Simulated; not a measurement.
All-electron atom: K+ in [Ne] 3s2 3p5 3d1 (not the ground configuration). All-electron calculation, scalar-relativistic Kohn-Sham, PBEsol, spin-polarised, spherical densities, finite nucleus; open shells are filled with parallel spins first; Fermi nuclear charge, rms radius 3.4349 fm. Program: a radial shooting solver on a logarithmic mesh with Libxc functionals.

X-ray form factor f0, the Fourier transform of the density (f0(0) = 18):

| sin(theta)/lambda (1/angstrom) | f0 (electrons) |
|---|---|
| 0.05 | 17.579 |
| 0.1 | 16.496 |
| 0.15 | 15.079 |
| 0.2 | 13.581 |
| 0.25 | 12.167 |
| 0.3 | 10.928 |
| 0.4 | 9.076 |
| 0.5 | 7.908 |
| 0.6 | 7.127 |
| 0.8 | 5.934 |
| 1 | 4.826 |
| 1.25 | 3.610 |
| 1.5 | 2.711 |
| 2 | 1.749 |

Time and hardware: the run behind this took 0.14 s on one thread of Arm Neoverse V2. The host was shared with other jobs, which can slow a run.
